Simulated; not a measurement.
Reactions of C$_{7}$H$_{14}$, SMILES `C=CCCC(C)C`.

Calculated with an electronic-structure code (gas phase, PBE0-D4/def2-TZVP geometries, no zero-point term in ΔE). CCSD(T)/CBS adds triple-zeta CCSD(T) − MP2 to the extrapolated MP2 energy (def2 sets, frozen cores). This one scheme is used for every species, atoms too. For atomizations the MP2-based limit and the directly extrapolated one differ by several kJ/mol either way, and by 10 to 25 for some Ge, Se and Sn compounds, so smaller differences from it don't rank the levels. Functionals use def2-TZVPP. B3LYP here is the variant with VWN-RPA as its local correlation; programs differ in this. Open shells (•) are unrestricted, without spin–orbit coupling. Spin–orbit coupling would lower the free atoms: a little for C. Bonds to Ga are less sure, by a few kJ/mol each and by 10 to 20 or more in all where they break to atoms, as the def2 sets lack core-valence functions. Scalar relativity is left out up to krypton. One conformer a species, not always the lowest.

```tsv
reaction	HF/CBS(def2) (kJ/mol)	MP2/CBS(def2) (kJ/mol)	B3LYP-D4 (kJ/mol)	PBE-D4 (kJ/mol)
`C=CCCC(C)C` → `C/C=C/CCCC`	-10	-5	-10	-11
`C=CCCC(C)C` → `C[C@@H]1CCC[C@H]1C`	-53	-83	-61	-75
`C=CCCC(C)C` → `C1CCCCCC1`	-38	-65	-51	-62
`C=CCCC(C)C` → `C=C(CC)C(C)C`	2	-11	-9	-9
`C=CCCC(C)C` + H₂S → `CC(C)CS` + `C=CC`	6	6	3	1
`C=CCCC(C)C` + `BNCO` → `BNCOC=C` + `CCC(C)C`	19	27	15	14
`C=CCCC(C)C` + `[F][GaH][F]` → `C=C[CH2][Ga]([F])[F]` + `CC(C)C`	-29	-41	-40	-40
`C=CCCC(C)C` + `CN[SiH2]Cl` → `CC(C)N(C)[SiH2]Cl` + `C=CCC`	26	19	13	14
`C=CCCC(C)C` + H–F → `C=CCCF` + `CCC`	10	63	30	35
`C=CCCC(C)C` → 7 C• + 14 H•	6487	8608	8541	8691
```

Question: Give the CCSD(T)/CBS values in the same order. (An estimate is asked.)

Answer: The calculation gave: -4, -72, -58, -7, 8, 25, -40, 19, 50, 8528 kJ/mol.

Largest T1 diagnostic: 0.015, for `[F][GaH][F]`.

Wall times of runs on species here (2 to 21 atoms): PBE0-D4/def2-TZVPP single point (20 runs), 0.15 to 21 s each on 2 to 4 threads, plus one NVIDIA H100 GPU for 8 of the runs; PBE0-D4/def2-TZVP vibrational analysis (11 runs), 1.2 s to 3.4 min each on 2 to 4 threads. They ran on various AMD EPYC, Arm Neoverse and Intel Xeon processors (where recorded). Some hosts and some GPUs were shared, so the times are rough. The program was a development build.
